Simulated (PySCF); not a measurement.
In(PMe2H)Cl3, C2H7Cl3InP.
Bonds: In1–P2, In1–Cl12, In1–Cl13, In1–Cl14, P2–C3, P2–C4. Hydrogens: H5 on P2; H6, H7, H8 on C3; H9, H10, H11 on C4.

Theory: PySCF 2.14.0, PBE0-D3(BJ)/def2-SVP geometry optimisation, gas phase, def2 core potentials past Kr.

(1) List the bond lengths, angles and torsions at this level.

## Answers

(1) 
```
                  bond  length (Å)
                In1–P2       2.620
              In1–Cl12       2.378
    In1–Cl13, In1–Cl14       2.348
          P2–C3, P2–C4       1.819
                 P2–H5       1.417
C3–H6 and 5 like bonds       1.100
```

Bonds in one row agree within 0.01 Å and their mean is given. A selection of angles:
```
        angle  degrees
  P2–In1–Cl12     90.7
  P2–In1–Cl13    104.0
  P2–In1–Cl14    107.2
Cl12–In1–Cl13    116.1
Cl13–In1–Cl14    117.3
    In1–P2–C3    110.5
    In1–P2–C4    108.3
    In1–P2–H5    120.4
     C3–P2–C4    107.4
     C3–P2–H5    104.7
     P2–C3–H6    109.0
     P2–C3–H7    112.0
     P2–C3–H8    107.2
     H6–C3–H7    109.9
     H6–C3–H8    108.3
```

Dihedral angles: Cl12–In1–P2–C3 -56° (synclinal). The mirror-image conformer, all signs reversed, is as good.

The 3 Cl–In bonds span 2.346 Å (In1–Cl14) to 2.378 Å (In1–Cl12), a spread of 0.032 Å. In1 (indium bonded to 3 Cl and P) has angles from 90.7° to 117.3°. P2 (phosphorus bonded to 2 C, In and H) is distorted tetrahedral (angles from 104.7° to 120.4°).

Point group: near Cs, missed by 0.23 Å at most; the miss may be what the optimiser left on a soft mode. Not checked by PBE0-D3(BJ)/def2-SVP frequencies.

Hardware: one thread of an Arm Neoverse V2, shared host with 192 logical CPUs at a one-minute load of 52. Cost: 4.5 min of wall time, 0.70 GiB resident at most. That covers the optimisation of the geometry.
